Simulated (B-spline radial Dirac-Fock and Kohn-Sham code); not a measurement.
**Electron momentum distribution of Bk²¹⁺: Compton profiles**

System: the Bk²¹⁺ ion, [Xe] 4f14 5d8.

These are calculated numbers from a radial atomic solver; the model is the impulse approximation on configuration-average Dirac-Fock orbitals. pz is in atomic units of momentum; subshell profiles are per electron, for a selection of subshells; open shells are spread over both j values by their weights.

```csv
pz,J total,J 2p3/2,J 4d3/2,J 4d5/2,J 5d5/2
0,4.628,0.0143,0.0538,0.0554,0.117
0.3,4.618,0.0143,0.0538,0.0554,0.117
0.4,4.611,0.0143,0.0538,0.0554,0.117
0.5,4.601,0.0143,0.0538,0.0554,0.117
0.6,4.589,0.0143,0.0538,0.0554,0.117
0.8,4.557,0.0143,0.0538,0.0554,0.117
1,4.515,0.0143,0.0538,0.0554,0.116
1.2,4.463,0.0143,0.0538,0.0554,0.116
1.4,4.398,0.0143,0.0538,0.0554,0.116
1.6,4.322,0.0143,0.0538,0.0554,0.115
1.8,4.233,0.0143,0.0538,0.0554,0.113
2,4.132,0.0143,0.0537,0.0554,0.111
2.5,3.834,0.0143,0.0536,0.0552,0.101
3,3.494,0.0143,0.0533,0.0549,0.0865
4,2.838,0.0143,0.0517,0.0530,0.0497
5,2.362,0.0143,0.0483,0.0491,0.0219
7,1.798,0.0142,0.0360,0.0354,0.00709
10,1.159,0.0141,0.0153,0.0142,0.00547
15,0.5799,0.0132,0.00283,0.00272,0.000903
20,0.3354,0.0117,0.00222,0.00231,0.000520
30,0.1375,0.00778,0.00120,0.00111,0.000290
40,0.06700,0.00439,0.000381,0.000322,8.64e-05
60,0.02227,0.00118,3.73e-05,2.69e-05,7.25e-06
100,0.005449,0.000102,1.03e-06,< 1e-6,< 1e-6
```

J(0) = 4.628. The 5p3/2 subshell gives the largest part, 12 %.

Mean momentum ⟨p⟩ by subshell (a.u.): 1s1/2 124, 2s1/2 43.9, 2p1/2 56.7, 2p3/2 44.0, 3s1/2 21.5, 3p1/2 25.6, 3p3/2 21.8, 3d3/2 26.2, 3d5/2 25.1, 4s1/2 11.6, 4p1/2 13.1, 4p3/2 11.5, 4d3/2 13.0, 4d5/2 12.6, 4f5/2 13.9, 4f7/2 13.7, 5s1/2 6.17, 5p1/2 6.70, 5p3/2 6.08, 5d3/2 6.47, 5d5/2 6.30.
